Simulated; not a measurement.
Results of a calculation; reference values are marked as such.
Correlation energies from several functionals, in hartree. Species: Ra2+ [Rn]; Mo [Kr] 4d5 5s1; Al+ [Ne] 3s2; Ba2+ [Xe]. Level of theory: non-relativistic Kohn-Sham, r2SCAN, spin-polarised, spherical densities, point nucleus; meta-GGA in the generalised Kohn-Sham scheme (a radial shooting solver on a logarithmic mesh with Libxc functionals). Every spin shell is full or empty, so the densities are truly spherical. Functionals are evaluated on that one density, not self-consistently.

[
 {"functional": "PW92", "Ra2+": "-9.1250", "Mo": "-3.8160", "Al+": "-0.93086", "Ba2+": "-5.2973"},
 {"functional": "VWN5", "Ra2+": "-9.1611", "Mo": "-3.8336", "Al+": "-0.93526", "Ba2+": "-5.3199"},
 {"functional": "PZ", "Ra2+": "-9.1360", "Mo": "-3.8086", "Al+": "-0.92845", "Ba2+": "-5.2981"},
 {"functional": "Wigner", "Ra2+": "-4.6659", "Mo": "-2.0735", "Al+": "-0.61579", "Ba2+": "-2.9011"},
 {"functional": "Chachiyo", "Ra2+": "-9.0290", "Mo": "-3.7600", "Al+": "-0.91355", "Ba2+": "-5.2304"},
 {"functional": "PBE", "Ra2+": "-5.3971", "Mo": "-2.0834", "Al+": "-0.42370", "Ba2+": "-2.9781"},
 {"functional": "PBEsol", "Ra2+": "-6.0323", "Mo": "-2.3706", "Al+": "-0.50117", "Ba2+": "-3.3628"},
 {"functional": "LYP", "Ra2+": "-4.7176", "Mo": "-1.9999", "Al+": "-0.48111", "Ba2+": "-2.7927"},
 {"functional": "P86", "Ra2+": "-6.0640", "Mo": "-2.3643", "Al+": "-0.48134", "Ba2+": "-3.3773"},
 {"functional": "AM05", "Ra2+": "-8.6123", "Mo": "-3.5438", "Al+": "-0.83787", "Ba2+": "-4.9444"},
 {"functional": "OP (B88)", "Ra2+": "-4.6350", "Mo": "-1.9306", "Al+": "-0.46356", "Ba2+": "-2.7196"},
 {"functional": "TPSS", "Ra2+": "-5.3947", "Mo": "-2.0800", "Al+": "-0.42829", "Ba2+": "-2.9800"},
 {"functional": "SCAN", "Ra2+": "-5.4123", "Mo": "-2.0859", "Al+": "-0.42551", "Ba2+": "-2.9626"},
 {"functional": "B95", "Ra2+": "-6.7271", "Mo": "-2.5049", "Al+": "-0.49552", "Ba2+": "-3.6570"}
]

Time and hardware: 4 timed runs behind this took 0.18 to 0.4 s of wall time each, on one thread (processor not recorded).
